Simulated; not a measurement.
Program: an electronic-structure code.

input.yaml

```yaml
accuracy: low
crystal:
  lattice:
    - [7.4, 0.0, 0.0]
    - [-3.7, 6.408588, 0.0]
    - [0.0, 0.0, 14.9]
  atoms:
    - { symbol: Sn, position: [-0.05442946, -0.05131032, 0.17272991] }
    - { symbol: S, position: [0.40314913, 0.18603692, 0.29600311] }
    - { symbol: S, position: [0.188485, 0.264131, 0.07924199] }
    - { symbol: Sn, position: [0.08202899, 0.54299923, 0.07636499] }
    - { symbol: S, position: [0.29390248, 0.6424495, 0.26179806] }
    - { symbol: S, position: [0.21270329, 0.94989221, 0.03704526] }
    - { symbol: Sn, position: [0.49862015, 0.01194163, 0.18342986] }
    - { symbol: S, position: [0.84228936, 0.15212527, 0.26141834] }
    - { symbol: S, position: [0.66404936, 0.35069926, 0.07924563] }
    - { symbol: Sn, position: [0.49665422, 0.49072621, 0.20567435] }
    - { symbol: S, position: [0.82139216, 0.72209818, 0.32401471] }
    - { symbol: S, position: [0.58175354, 0.78628242, 0.07721165] }
    - { symbol: Mg, position: [-0.10155377, 0.48069675, 0.28606093] }
basis:
  ecutwfc: 420.0
kpoints:
  mp_grid: { grid: [2, 2, 1] }
hamiltonian:
  xc: lda
scf:
  occupations: { method: fermi_dirac, width: 0.05 }
  lower_state_search: "off"
  max_iter: 52
md:
  timestep: 2
  n_steps: 25
  ensemble: nvt_langevin
  temperature: 2400.0
  initial_velocities: maxwell_boltzmann
  seed: 459934
  pressure: 1.0
```

Launched with:

```bash
$ dft run input.yaml --threads 2 --pin off --max-ram 5120MiB --backend cpu --events-out ev --progress --plain --runs-dir out
```

Problem. Does this input run?

Solution. The input was rejected before any iteration.

```
Error: invalid value for `md.pressure`: only applies to ensemble: npt_langevin — drop it or switch ensemble
```

Run time: the LDA dynamics run behind this (13 atoms in its input) lasted 0.03 s of wall time on 2 threads of Intel Xeon Platinum 8259CL (Skylake/Cascade Lake). The host was shared with other jobs. The program was a development build.
